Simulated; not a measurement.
```yaml
crystal:
  periodic: [false, false, false]
  atoms:
    - {symbol: Cu, position_ang: [-0.088481, 1.381858, -1.655668]}
    - {symbol: S, position_ang: [-0.149043, 1.390854, 0.552559]}
    - {symbol: C, position_ang: [1.277516, 0.281306, 0.947903]}
    - {symbol: C, position_ang: [0.681335, -1.040960, 1.424452]}
    - {symbol: C, position_ang: [-0.657815, -1.226739, 0.720490]}
    - {symbol: C, position_ang: [-1.400200, 0.086971, 0.885593]}
    - {symbol: H, position_ang: [1.899207, 0.772142, 1.709253]}
    - {symbol: H, position_ang: [1.869665, 0.168927, 0.030028]}
    - {symbol: H, position_ang: [1.376089, -1.871653, 1.227150]}
    - {symbol: H, position_ang: [0.519831, -1.003850, 2.514383]}
    - {symbol: H, position_ang: [-0.502724, -1.425434, -0.353286]}
    - {symbol: H, position_ang: [-1.234086, -2.066793, 1.138965]}
    - {symbol: H, position_ang: [-2.231730, 0.225176, 0.182032]}
    - {symbol: H, position_ang: [-1.773074, 0.223220, 1.912607]}
    - {symbol: N, position_ang: [-0.166075, 1.266703, -3.474606]}
    - {symbol: H, position_ang: [0.570451, 0.663551, -3.849384]}
    - {symbol: H, position_ang: [0.009133, 2.174721, -3.912470]}
basis:
  gaussian: {orbitals: def2-TZVPD}
total_charge: -1
magnetization: {spin_polarized: true, initial_magnetization: 1}
hamiltonian: {xc: pbe0, dispersion: d4}
scf: {omitted_lower_state_checks: [starts]}
output: {orbitals: {seedname: orbitals}}
```

```sh
$ dft run in.yaml --threads 4 --pin off --events-out ev --progress --plain --max-ram 4787MiB
```

(1) Does this run fit into the memory that it is given?

## Answers

(1) No. It has 369 basis functions, and the program plans for 4.83 GiB where 4.67 GiB are given.

Time and hardware: the PBE0-D4/def2-TZVPD single point behind this (17 atoms in its input) lasted 7 s of wall time on 4 threads of Arm Neoverse V1. The host was shared, so the time is rough. The program was a development build.
